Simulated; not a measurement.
All-electron atom: the hassium ion Hs2+ in [Rn] 5f14 6d5 7s1.

All-electron calculation, non-relativistic Kohn-Sham, TPSS, spin-polarised, spherical densities, point nucleus; open shells are filled with parallel spins first (spin-orbit coupling, left out, can overturn this in heavy ions); meta-GGA in the generalised Kohn-Sham scheme; relativity is left out, which matters for an element this heavy. Program: a radial shooting solver on a logarithmic mesh with Libxc functionals.

Energy parts (hartree):
| part | energy |
|---|---|
| total | -37557.4014 |
| kinetic | 37551.0862 |
| electron-nucleus | -89000.1796 |
| Hartree | 14456.8201 |
| exchange-correlation | -565.1282 |

Orbitals (lengths in bohr, moments of r in powers of bohr; <r^-3> diverges for s and p1/2; r(90%) holds 90 % of the orbital's charge):
| orbital | occ. | eigenvalue (hartree) | <r> | <r^4> | r(90%) | <r^-3> |
|---|---|---|---|---|---|---|
| 1s up | 1 | -5153.403 | 0.01398 | 1.715e-07 | 0.0248 | - |
| 1s down | 1 | -5153.403 | 0.01398 | 1.715e-07 | 0.0248 | - |
| 2s up | 1 | -923.8806 | 0.05818 | 0.00002615 | 0.0890 | - |
| 2s down | 1 | -923.8733 | 0.05818 | 0.00002615 | 0.0890 | - |
| 2p up | 3 | -898.4577 | 0.04898 | 0.00001607 | 0.0788 | 46400 |
| 2p down | 3 | -898.4522 | 0.04898 | 0.00001607 | 0.0788 | 46400 |
| 3s up | 1 | -246.1316 | 0.1431 | 0.0008002 | 0.208 | - |
| 3s down | 1 | -246.1294 | 0.1431 | 0.0008002 | 0.208 | - |
| 3p up | 3 | -233.2797 | 0.1352 | 0.0006834 | 0.201 | 10870 |
| 3p down | 3 | -233.2776 | 0.1352 | 0.0006833 | 0.201 | 10870 |
| 3d up | 5 | -209.3423 | 0.1164 | 0.0004218 | 0.179 | 2013 |
| 3d down | 5 | -209.3379 | 0.1164 | 0.0004218 | 0.179 | 2013 |
| 4s up | 1 | -68.29250 | 0.2968 | 0.01374 | 0.421 | - |
| 4s down | 1 | -68.28955 | 0.2968 | 0.01374 | 0.421 | - |
| 4p up | 3 | -62.01976 | 0.2940 | 0.01368 | 0.421 | 3035 |
| 4p down | 3 | -62.01607 | 0.2940 | 0.01368 | 0.421 | 3035 |
| 4d up | 5 | -50.26741 | 0.2856 | 0.01310 | 0.419 | 527.2 |
| 4d down | 5 | -50.26205 | 0.2856 | 0.01310 | 0.419 | 527.2 |
| 4f up | 7 | -33.75410 | 0.2646 | 0.01088 | 0.401 | 147.6 |
| 4f down | 7 | -33.74862 | 0.2646 | 0.01087 | 0.401 | 147.6 |
| 5s up | 1 | -16.49784 | 0.5868 | 0.2042 | 0.823 | - |
| 5s down | 1 | -16.48874 | 0.5870 | 0.2044 | 0.823 | - |
| 5p up | 3 | -13.81149 | 0.6027 | 0.2328 | 0.852 | 822.4 |
| 5p down | 3 | -13.80277 | 0.6028 | 0.2328 | 0.852 | 821.5 |
| 5d up | 5 | -8.96688 | 0.6421 | 0.3198 | 0.925 | 126.3 |
| 5d down | 5 | -8.95736 | 0.6419 | 0.3185 | 0.924 | 126.2 |
| 6s up | 1 | -3.06717 | 1.273 | 4.610 | 1.80 | - |
| 6s down | 1 | -2.96790 | 1.260 | 4.429 | 1.78 | - |
| 5f up | 7 | -2.90507 | 0.7640 | 0.7975 | 1.16 | 24.95 |
| 5f down | 7 | -2.88385 | 0.7594 | 0.7667 | 1.15 | 25.16 |
| 6p up | 3 | -2.24177 | 1.392 | 6.839 | 1.99 | 140.7 |
| 6p down | 3 | -2.12630 | 1.378 | 6.610 | 1.97 | 146.6 |
| 6d up | 5 | -0.98780 | 1.812 | 22.37 | 2.69 | 13.48 |
| 6d down | 0 | -0.85561 | 1.827 | 23.93 | 2.73 | 13.63 |
| 7s up | 1 | -0.68875 | 3.017 | 147.0 | 4.29 | - |

The highest occupied level is 7s up at -18.742 eV. The configuration is held as typed, so some empty levels lie below it. The electron density at the nucleus is 9.143e+05 e/bohr^3.

The calculation behind this took 0.3 s on one thread (processor not recorded).
